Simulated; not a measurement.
A geometry optimisation was started from the structure below. [SnH3]−, start shape: trigonal planar.

```xyz
4

Sn     0.0000     0.0000     0.0000
H      1.7832     0.0000     0.0000
H     -0.8916     1.5443     0.0000
H     -0.8916    -1.5443     0.0000
```
Charge -1, spin multiplicity 1.

### Question
Does this structure survive relaxation with frozen-core CCSD(T)/def2-TZVPD with def2 ECPs, restricted as run, and what comes out?

### Answer
After 4 energy evaluations the energy has fallen by 3.81 kcal/mol and the intended bonds are there, in a shape that is trigonal planar. The end point (D3h): first-order saddle, 932i cm⁻¹. The lowest imaginary mode moves mainly H2, H3, H4. The symmetry of the start probably held the run here.
Displaced along the imaginary mode, the structure relaxes by a further 35.9 kcal/mol and now the bonds are those of the previous point, in a shape that is pyramidal, angles summing to 278° (now against before: H–Sn 1.79 against 1.69 Å; sorted bond angles differing by up to 27°). The end point (C3v): minimum.

Final geometry:
```xyz
4

Sn     0.0000     0.0000    -0.5894
H      1.4945     0.0000     0.3948
H     -0.7472     1.2942     0.3948
H     -0.7472    -1.2942     0.3948
```

Frozen orbitals beyond the core potentials: 4. At the first point: The log notes that the restricted HF determinant, a minimum among restricted ones, is lowered by spin polarisation, as is common in HF with low-lying triplets, stretched bonds or diradicals. Bonds are judged by distance (1.2 times the sum of covalent radii, 1.32 for bridging hydrogen, 1.5 where pieces are held stiffly; atoms across a flat four-ring of two O, N, S or halogen bridges, and doubly bridged s-block atoms, are not joined).
